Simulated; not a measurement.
Reaction (ligand exchange at the Si–N bond): `OBN[SiH3]` + `C=C(F)S` → `C=C(F)S[SiH3]` + `NBO`

Program: an electronic-structure code. Geometries: PBE0-D4/def2-TZVP. ΔE: electronic, gas phase. CCSD(T)/CBS is the MP2 limit (def2-TZVPP, def2-QZVPP) plus CCSD(T) − MP2 in def2-TZVPP, frozen cores. This one scheme is used for every species. DFT in def2-TZVPP. B3LYP here is the variant with VWN-RPA as its local correlation; programs differ in this. One conformer a species, not always the lowest.

| level | ΔE (kJ/mol) | difference from CCSD(T)/CBS |
| --- | --- | --- |
| r2SCAN-D4 | -17.9 | -4.0 |
| ωB97X-V | -14.4 | -0.5 |
| B2PLYP | -13.0 | 0.9 |
| PBE | -23.4 | -9.5 |
| r2SCAN | -17.6 | -3.7 |
| B3LYP | -13.3 | 0.6 |
| CCSD(T)/def2-TZVPP | -11.7 | 2.2 |
| HF/def2-QZVPP | -2.3 | 11.6 |
| MP2/def2-QZVPP | -15.2 | -1.3 |
| MP2/CBS(def2) | -16.5 | -2.6 |
| CCSD(T)/CBS | -13.9 | 0 |

Largest T1 diagnostic among the species: 0.013.

In def2-TZVPP, CCSD(T) changes the Hartree–Fock value by −8.4 kJ/mol (the triples alone add −2.3 kJ/mol) and MP2 changes it by −11.1 kJ/mol.

CCSD(T)/CBS has its own doubt, a few kJ/mol and more with outer-core shells, so smaller differences from it don't rank the levels.

Wall-clock times of runs on species here (7 to 10 atoms): PBE0-D4/def2-TZVPP single point (4 runs), 1.8 to 3.1 s each on 2 to 4 threads; PBE0-D4/def2-TZVP vibrational analysis (3 runs), 62 to 93 s each on 2 threads. They ran on various Arm Neoverse and Intel Xeon processors (where recorded). Some hosts were shared with other jobs. The program was a development build.
